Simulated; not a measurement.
Values are calculated unless marked as measured or tabulated.
Species: Lr34+. Configuration: [Xe] 4f14 6p1 (not the ground configuration).

Level of theory: Dirac Kohn-Sham, revPBE, spin-unpolarised, spherical densities, finite nucleus; open shells fill j = l - 1/2 first; Fermi nuclear charge, rms radius 5.95 fm (estimated from 0.836 A^(1/3) + 0.57 fm) (a radial shooting solver on a logarithmic mesh with Libxc functionals).

Energy parts (eV):
part                       energy
total                 -1012102.06
kinetic                1336811.17
electron-nucleus      -2625520.87
Hartree                 291558.29
exchange-correlation    -14950.64

Orbitals (lengths in bohr, moments of r in powers of bohr; r(max) is where P^2 peaks):
\begin{tabular}{lrrrrr}
orbital & occ. & eigenvalue (eV) & <r^4> & <r> & r(max) \\ \hline
1s1/2 & 2 & -154348.1 & 1.047e-07 & 0.01143 & 0.006496 \\
2s1/2 & 2 & -31034.73 & 0.00001331 & 0.04704 & 0.04045 \\
2p1/2 & 2 & -30136.36 & 7.268e-06 & 0.03733 & 0.02772 \\
2p3/2 & 4 & -23305.83 & 0.00001718 & 0.04917 & 0.03820 \\
3s1/2 & 2 & -8896.864 & 0.0004711 & 0.1232 & 0.1151 \\
3p1/2 & 2 & -8473.944 & 0.0003886 & 0.1148 & 0.1055 \\
3p3/2 & 4 & -6849.506 & 0.0007226 & 0.1358 & 0.1260 \\
3d3/2 & 4 & -6188.420 & 0.0004426 & 0.1163 & 0.09594 \\
3d5/2 & 6 & -5883.432 & 0.0005232 & 0.1222 & 0.1012 \\
4s1/2 & 2 & -3159.381 & 0.008838 & 0.2638 & 0.2540 \\
4p1/2 & 2 & -2959.466 & 0.008668 & 0.2600 & 0.2487 \\
4p3/2 & 4 & -2504.469 & 0.01472 & 0.2984 & 0.2864 \\
4d3/2 & 4 & -2190.828 & 0.01419 & 0.2903 & 0.2723 \\
4d5/2 & 6 & -2110.478 & 0.01620 & 0.3008 & 0.2824 \\
4f5/2 & 6 & -1699.604 & 0.01359 & 0.2798 & 0.2328 \\
4f7/2 & 8 & -1676.346 & 0.01443 & 0.2846 & 0.2371 \\
5s1/2 & 2 & -1461.567 & 0.1105 & 0.5057 & 0.5001 \\
5p1/2 & 2 & -1372.594 & 0.1188 & 0.5127 & 0.5055 \\
5p3/2 & 4 & -1226.198 & 0.1805 & 0.5709 & 0.5676 \\
6p1/2 & 1 & -801.6556 & 0.9238 & 0.8652 & 0.8921 \\
6p3/2 & 0 & -737.1858 & 1.286 & 0.9411 & 0.9774 \\
\end{tabular}

The highest occupied level is 6p1/2 at -801.66 eV. Summed over all electrons, <r^2> = 6.806 bohr^2, which gives a Langevin (diamagnetic) susceptibility term of -5.39 x 10^-6 cm^3/mol. The electron density at the nucleus is 1.576e+07 e/bohr^3.

Run time: the calculation behind this needed 0.14 s of wall time on one thread (processor not recorded).
